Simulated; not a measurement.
Species: Lr33+. Configuration: [Xe] 4f14 5d2.

Calculated with a radial shooting solver on a logarithmic mesh with Libxc functionals: scalar-relativistic Kohn-Sham, exchange-only LDA, spin-polarised, spherical densities, point nucleus; open shells are filled with parallel spins first (spin-orbit coupling, left out, can overturn this in heavy ions).

Energy parts (hartree):
part                   energy
total             -37037.3890
kinetic            46520.7146
electron-nucleus  -93798.4103
Hartree            10753.3024
exchange            -512.9958

Orbitals (lengths in bohr, moments of r in powers of bohr; <r^-3> diverges for s and p1/2; r(90%) holds 90 % of the orbital's charge):
orbital  occ.  eigenvalue (hartree)  r(90%)  <r^-3>
1s up       1             -5705.820  0.0214       -
1s down     1             -5705.819  0.0214       -
2s up       1             -1146.767  0.0752       -
2s down     1             -1146.738  0.0752       -
2p up       3             -913.1539  0.0761   78210
2p down     3             -913.1272  0.0761   78220
3s up       1             -326.8755   0.182       -
3s down     1             -326.8586   0.182       -
3p up       3             -263.6856   0.196   19910
3p down     3             -263.6680   0.196   19910
3d up       5             -219.0689   0.185    1962
3d down     5             -219.0448   0.185    1962
4s up       1             -114.5053   0.377       -
4s down     1             -114.4757   0.377       -
4p up       3             -93.81491   0.416    5656
4p down     3             -93.78448   0.416    5657
4d up       5             -76.71632   0.437   522.9
4d down     5             -76.68074   0.437   523.2
4f up       7             -59.92563   0.431   123.3
4f down     7             -59.89038   0.430   123.4
5s up       1             -52.10547   0.708       -
5s down     1             -51.97327   0.708       -
5p up       3             -44.65138   0.784    1822
5p down     3             -44.49900   0.784    1828
5d up       2             -37.86450   0.851   164.8
5d down     0             -37.70493   0.851   165.2

The highest occupied level is 5d up at -1030.3 eV. The density falls to 0.001 e/bohr^3 at r = 1.36 bohr. Spin moment in Bohr magnetons: 2. For comparison, the ionisation energy in NIST's Atomic Spectra Database is 1061 eV (theoretical). In exact Kohn-Sham theory the highest level is minus the ionisation energy, but local and semilocal functionals leave it too shallow, through self-interaction and a potential that decays too fast; potentials with the right tail come closer.

The calculation behind this took 0.3 s on one thread (processor not recorded).
